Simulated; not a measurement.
The structure below was handed to an optimiser as a first guess. H8O3Si3 (intended: SMILES O[SiH](O)[Si@H](O)[SiH3]), positions of Si2 and O5 exchanged.

```xyz
14

O     -1.4628    -1.4231     1.3838
Si     0.3872     1.6405    -1.6323
O     -2.8614     0.2551    -0.3746
Si     0.3187     0.8246    -0.1242
O     -1.3976    -0.6051    -0.1237
Si     2.2120    -0.3135     0.1924
H     -0.6347    -1.9656     1.4099
H     -1.2131    -1.5829    -1.2062
H     -2.9205     0.8793     0.3920
H      0.1447     1.8021     0.9604
H     -0.4428     2.1798    -1.6622
H      2.1454    -1.0156     1.4826
H      2.3754    -1.2937    -0.8912
H      3.3495     0.6181     0.1933
```
Charge 0, spin multiplicity 1.

Level of theory: B3LYP (VWN5)/def2-TZVP, restricted.

After 54 energy evaluations the energy has fallen by 416.9 kcal/mol and it rearranges. Against the start: Newly counted as bonds: O1–O5 (1.72 → 1.47 Å), Si2–O3 (3.75 → 2.07 Å), O3–H8 (2.61 → 0.99 Å), Si4–O5 (2.23 → 1.73 Å). The end point (C1): minimum.

Final geometry:
Bond lengths (Å): O1–O5 1.466, O1–H7 0.969, Si2–O3 2.070, Si2–Si4 2.452, Si2–H11 1.525, O3–H8 0.992, O3–H9 0.966, Si4–O5 1.733, Si4–Si6 2.360, Si4–H10 1.493, Si6–H12 1.486, Si6–H13 1.485, Si6–H14 1.486; angles (°): O5–O1–H7 100.2, O3–Si2–Si4 85.5, O3–Si2–H11 89.2, Si4–Si2–H11 90.7, Si2–O3–H8 104.1, Si2–O3–H9 112.3, H8–O3–H9 107.5, Si2–Si4–O5 92.8, Si2–Si4–Si6 119.4, Si2–Si4–H10 119.3, O5–Si4–Si6 110.7, O5–Si4–H10 104.9, Si6–Si4–H10 107.4, O1–O5–Si4 114.0, Si4–Si6–H12 112.9, Si4–Si6–H13 110.7, Si4–Si6–H14 108.6, H12–Si6–H13 108.3, H12–Si6–H14 108.0, H13–Si6–H14 108.2.

Another start of this set ends 152.5 kcal/mol lower at this level (the intended structure, SMILES O[SiH](O)[Si@H](O)[SiH3]; C1). Bonds are judged by distance (1.2 times the sum of covalent radii, 1.32 for bridging hydrogen, 1.5 where pieces are held stiffly; atoms across a flat four-ring of two O, N, S or halogen bridges, and doubly bridged s-block atoms, are not joined).
